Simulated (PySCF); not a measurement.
HF2O (SMILES F[OH+]F), charge +1, singlet, at a GFN2-xTB geometry. Base run: BLYP/6-31G (PySCF).

PySCF was given this input:
```python
from pyscf import gto, scf, dft

mol = gto.M(
    atom='''
F    -0.021022    1.090998   -0.294972
O     0.159189    0.002840    0.494662
F    -0.050006   -1.095741   -0.273088
H    -0.634258    0.019968    1.155242
''',
    basis='6-31g',
    charge=1,
    spin=0,
    verbose=4,
    symmetry=True,
)

mf = dft.RKS(mol)
mf.xc = 'blyp'
mf.kernel()
mf.analyze()
```

Variants of this job, named by their change:

```tsv
change	ΔE vs base (eV)	point group used	SCF cycles	outcome
base	0.00	Cs	9	converged
irrep_nelec = A':14 A":12	12.92	Cs	10	converged
irrep_nelec = A':18 A":8	-	-	50	not converged
symmetry = off	0.00	C1	10	converged
```
